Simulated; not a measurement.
Input (B3LYP-D3(BJ)/def2-TZVP):

Input:
```yaml
crystal:
  periodic: [false, false, false]
  atoms:
    - {symbol: Si, position_ang: [-0.03897207, -0.02658738, 0.24511190]}
    - {symbol: O, position_ang: [-0.90118189, 1.25192383, -0.26069720]}
    - {symbol: O, position_ang: [-0.52844540, -1.33628228, -0.57857046]}
    - {symbol: O, position_ang: [1.52882819, 0.23938001, -0.07856422]}
    - {symbol: H, position_ang: [-0.22754373, -0.22970293, 1.67518394]}
    - {symbol: H, position_ang: [-0.55562906, 2.12760428, -0.12206737]}
    - {symbol: H, position_ang: [-1.45454324, -1.44030377, -0.77401285]}
    - {symbol: H, position_ang: [2.11559917, -0.50444319, -0.16823365]}
basis:
  gaussian:
    orbitals: def2-TZVP
hamiltonian:
  xc: b3lyp
  dispersion: d3bj
relax: {f_tol: 0.002, max_steps: 150}
```

End of the output:

```
mean field -14091.84219403 eV, -517.8656488369 hartree, gradient 1.2e-5 eV, S^2 0.000000; 0 other end points of the search recorded, 0 dependent functions left out
the calculation of the forces begins
reference -14091.84241669 eV, -517.8656570196 hartree; 21, 21 occupied and 133, 133 virtual orbitals, 890 factors
relax step  40: F+E_penalty+E_count = -14092.06265952 eV  Δ(F+E_penalty+E_count) = -6.777e-4 eV  max|allowed force component| = 2.734e-2 eV/Å  Δτ_max = 0.0180 Å  (31 SCF iters, accepted)
these checks for a lower state are left out or cut short: starts, cluster_reference, orbital_swaps, neighbouring_geometries, increment
integrals: 0.06 GiB planned
890 factors; their error is unknown
mean field: 0.60 GiB planned
mean field -14091.84215094 eV, -517.8656472535 hartree, gradient 1.2e-5 eV, S^2 0.000000; 0 other end points of the search recorded, 0 dependent functions left out
the calculation of the forces begins
reference -14091.84237361 eV, -517.8656554362 hartree; 21, 21 occupied and 133, 133 virtual orbitals, 890 factors
relax step  41: F+E_penalty+E_count = -14092.06266346 eV  Δ(F+E_penalty+E_count) = -3.934e-6 eV  max|allowed force component| = 1.725e-2 eV/Å  Δτ_max = 0.0068 Å  (33 SCF iters, accepted)
these checks for a lower state are left out or cut short: starts, cluster_reference, orbital_swaps, neighbouring_geometries, increment
integrals: 0.06 GiB planned
890 factors; their error is unknown
mean field: 0.60 GiB planned
mean field -14091.84219005 eV, -517.8656486905 hartree, gradient 1.2e-5 eV, S^2 0.000000; 0 other end points of the search recorded, 0 dependent functions left out
the calculation of the forces begins
reference -14091.84241270 eV, -517.8656568730 hartree; 21, 21 occupied and 133, 133 virtual orbitals, 890 factors
relax step  42: F+E_penalty+E_count = -14092.06267949 eV  Δ(F+E_penalty+E_count) = -1.603e-5 eV  max|allowed force component| = 2.298e-3 eV/Å  Δτ_max = 0.0034 Å  (32 SCF iters, accepted)
these checks for a lower state are left out or cut short: starts, cluster_reference, orbital_swaps, neighbouring_geometries, increment
integrals: 0.06 GiB planned
890 factors; their error is unknown
mean field: 0.60 GiB planned
mean field -14091.84219286 eV, -517.8656487940 hartree, gradient 1.2e-5 eV, S^2 0.000000; 0 other end points of the search recorded, 0 dependent functions left out
the calculation of the forces begins
reference -14091.84241553 eV, -517.8656569768 hartree; 21, 21 occupied and 133, 133 virtual orbitals, 890 factors
relax step  43: F+E_penalty+E_count = -14092.06268003 eV  Δ(F+E_penalty+E_count) = -5.404e-7 eV  max|allowed force component| = 9.479e-4 eV/Å  Δτ_max = 0.0007 Å  (34 SCF iters, accepted)
integrals: 0.06 GiB planned
890 factors; their error is unknown
mean field: 0.60 GiB planned
mean field evaluation 320: about -14091.8072 eV, gradient 2.4e-1 eV
mean field -14091.84219286 eV, -517.8656487940 hartree, gradient 7.9e-5 eV, S^2 0.000000; 1 other end points of the search recorded, 0 dependent functions left out
the calculation of the forces begins
reference -14091.84241553 eV, -517.8656569767 hartree; 21, 21 occupied and 133, 133 virtual orbitals, 890 factors
Total energy: -14092.06290269 eV, -517.8737597306 hartree
Atom 0 at    -0.018777    -0.072604     0.331962 Å, force     0.000504     0.000525     0.000555 eV/Å
Atom 1 at    -0.764562     1.182270    -0.428814 Å, force    -0.000500     0.000297    -0.000461 eV/Å
Atom 2 at    -0.565470    -1.416344    -0.428016 Å, force    -0.000265    -0.000213    -0.000136 eV/Å
Atom 3 at     1.613447    -0.034913     0.248741 Å, force     0.000948    -0.000305    -0.000308 eV/Å
Atom 4 at    -0.312589    -0.057632     1.771959 Å, force    -0.000490    -0.000147    -0.000193 eV/Å
Atom 5 at    -0.630472     2.070174    -0.088649 Å, force     0.000080    -0.000227     0.000204 eV/Å
Atom 6 at    -1.413709    -1.355593    -0.874688 Å, force     0.000100    -0.000041     0.000160 eV/Å
Atom 7 at     2.030243    -0.233769    -0.594345 Å, force    -0.000377     0.000110     0.000180 eV/Å
Dipole moment:    -0.125862     0.258426    -0.188799 e Å
```
